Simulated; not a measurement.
The input (input.yaml):

```yaml
crystal:
  periodic: [false, false, false]
  atoms:
    - { symbol: B, position_ang: [0.0, 0.0, 0.0] }
    - { symbol: H, position_ang: [0.0, 0.0, 1.54] }
    - { symbol: Cl, position_ang: [1.6108, 0.0, -0.93] }
    - { symbol: "N", position_ang: [-1.3423, 0.0, -0.775] }
    - { symbol: H, position_ang: [-2.0112, -0.8164, -0.6764] }
    - { symbol: H, position_ang: [-1.5914, 0.8164, -1.4036] }
    - { symbol: O, position_ang: [0.0766, 1.621, 0.5392] }
    - { symbol: Al, position_ang: [0.7098, 2.1426, 2.1189] }
    - { symbol: H, position_ang: [1.2046, 1.0815, 3.1499] }
    - { symbol: H, position_ang: [0.7698, 3.6608, 2.4724] }
    - { symbol: H, position_ang: [0.0407, 0.8604, 1.537] }
basis:
  gaussian: { orbitals: def2-SVP }
hamiltonian:
  xc: pbe0
  dispersion: d4
relax:
  f_tol: 0.15
  max_steps: 25
  restrain:
    - { distance: [0, 6], at: 2.61, k: 30.0 }
    - { distance: [10, 1], at: 1.86, k: 30.0 }
    - { distance: [0, 1], at: 1.19, k: 30.0 }
    - { distance: [10, 6], at: 1.01, k: 30.0 }
```

Run as:

```bash
$ dft run input.yaml --threads 4 --pin off --max-ram 5120MiB --backend cpu --events-out ev --progress --plain --runs-dir out
```

Hardware: 4 threads of Arm Neoverse V1, on a shared host.

Roughly how long does this run take, and how much memory?

47 s, with a peak of 0.25 GiB, for 23 ionic steps.
